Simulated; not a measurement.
`CO[CH2][ZnH]` + CH₃SH → `C[S][ZnH]` + dimethyl ether at 298.15 K and 1 bar (ligand exchange at a Zn–C bond).

Isolated molecules relaxed with PBE0-D4/def2-TZVP; ΔE leaves out vibrations. CCSD(T)/CBS adds triple-zeta CCSD(T) − MP2 to the extrapolated MP2 energy (def2 sets, frozen cores). This one scheme is used for every species. Scalar relativity is left out up to krypton. Each species was taken in one conformer, which may not be the lowest.

```csv
species,CCSD(T)/CBS energy (Eh),H − E (kJ/mol),S (J/(mol·K))
`CO[CH2][ZnH]`,-1933.21491,215.4,325.6
CH₃SH,-438.22835,133.0,253.2
`C[S][ZnH]`,-2216.62619,134.7,313.9
`COC`,-154.86276,223.4,264.2
```

H − E and S are ideal-gas, rigid-rotor, harmonic terms from PBE0-D4/def2-TZVP, for one conformer and one mirror image of each species. 1 Eh = 2625.50 kJ/mol, R = 8.31446 J/(mol·K).

Task: By hand: ΔE, ΔH, ΔS and ΔG.

Result: ΔE = (-2216.62619) + (-154.86276) − (-1933.21491) − (-438.22835) = -0.04569 Eh = -120.0 kJ/mol. Δ(H − E) = 134.7 + 223.4 − 215.4 − 133.0 = 9.7, so ΔH = -110.3 kJ/mol. ΔS = 313.9 + 264.2 − 325.6 − 253.2 = -0.7 J/(mol·K). ΔG = -110.3 − 298.15 × (-0.7)/1000 = -110.1 kJ/mol.

Task: By hand: the equilibrium constant, and the temperature at which ΔG would vanish if ΔH and ΔS stayed fixed.

Result: log₁₀ K = −ΔG/(RT ln 10) = 19.3. ΔG = 0 at ΔH/ΔS = 157571 K, far beyond where these terms or the molecules hold.

The number of gas molecules stays the same, so ΔS is small and ΔH decides. A doubt of 5 kJ/mol in ΔE shifts log₁₀ K by 0.9 here. Other conformers and mirror images would add mixing entropy, several J/(mol·K) or more a flexible species. These are equilibria of isolated gas molecules and say nothing of rates. Largest T1 diagnostic: 0.014 (customary marks: 0.02 for closed shells, 0.045 for open ones).

Wall-clock times of runs on species here (6 to 10 atoms): PBE0-D4/def2-TZVP relaxation (4 runs), 2.7 to 25 s each; PBE0-D4/def2-TZVP vibrational analysis (4 runs), 7.5 to 98 s each. They ran on 4 threads of various Arm Neoverse and Intel Xeon processors. The hosts were shared, so the times are rough. The program was a development build.
